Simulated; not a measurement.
Reactions of CH₃F₃OSn (`FC(F)(F)[O][SnH3]`).

Gas-phase electronic energies from the program, PBE0-D4/def2-TZVP geometries. CCSD(T)/CBS adds triple-zeta CCSD(T) − MP2 to the extrapolated MP2 energy (def2 sets, frozen cores). This one scheme is used for every species, atoms too. Functionals use def2-TZVPP. No spin–orbit coupling; open shells (•) take unrestricted orbitals. Spin–orbit coupling would lower the free atoms: a little for C, F, O; strongly for Sn. Elements past krypton have def2 core potentials. For Ge, Se, Sn outer-core shells are correlated without core-valence functions, so the limit isn't a true one: a few kJ/mol of doubt a bond, and 10 to 20 or more in all where bonds break to atoms. Scalar relativity is left out up to krypton. One conformer a species, not always the lowest.

```
                                                                     reaction  PBE-D4 (kJ/mol)  PBE0-D4 (kJ/mol)  CCSD/CBS(def2) (kJ/mol)  ωB97M-V (kJ/mol)  CCSD(T)/CBS(def2) (kJ/mol)
                            `FC(F)(F)[O][SnH3]` → C• + 3 F• + 3 H• + O• + Sn•             3141              3027                     2993              3056                        3059
                     `FC(F)(F)[O][SnH3]` + CH₃SH → `C[S][SnH3]` + `OC(F)(F)F`              -20               -23                      -13               -12                         -15
      `FC(F)(F)[O][SnH3]` + `[CH3][SnH3]` → `[SnH3][CH2][SnH3]` + `OC(F)(F)F`               55                51                       55                59                          53
                  `FC(F)(F)[O][SnH3]` + `N=CS` → `N=C[S][SnH3]` + `OC(F)(F)F`              -23               -24                      -14               -11                         -16
                 `FC(F)(F)[O][SnH3]` + `C[SeH]` → `C[Se][SnH3]` + `OC(F)(F)F`              -38               -42                      -35               -30                         -35
 `FC(F)(F)[O][SnH3]` + `O[SiH](Cl)Cl` → `FC(F)(F)O[SiH](Cl)Cl` + `[OH][SnH3]`               47                47                       47                48                          47
`FC(F)(F)[O][SnH3]` + `[OH][GeH2][F]` → `[F][GeH2][O]C(F)(F)F` + `[OH][SnH3]`               28                28                       29                29                          29
          `FC(F)(F)[O][SnH3]` + `CC(F)Cl` → `C[C](F)(Cl)[SnH3]` + `OC(F)(F)F`               71                74                       82                80                          78
                     `FC(F)(F)[O][SnH3]` + CH₃OH → `C[O][SnH3]` + `OC(F)(F)F`               26                27                       29                30                          28
```

Largest T1 diagnostic: 0.015, for `N=C[S][SnH3]`.

Wall-clock times of runs on species here (6 to 11 atoms): PBE-D4/def2-TZVPP single point (19 runs), 0.4 to 8 s each on 2 to 4 threads, plus one NVIDIA H100 GPU for one of the runs; B97M-V/def2-TZVPP single point (14 runs), 0.9 to 17 s each on 2 to 4 threads; PBE0-D4/def2-TZVP relaxation (19 runs), 2.7 to 63 s each on 2 to 4 threads, plus one NVIDIA H100 GPU for 3 of the runs; PBE0-D4/def2-TZVP vibrational analysis (13 runs), 7.5 s to 6.9 min each on 2 to 4 threads. They ran on various AMD EPYC, Arm Neoverse and Intel Xeon processors (where recorded). Some hosts and some GPUs were shared, so the times are rough. The program was a development build.
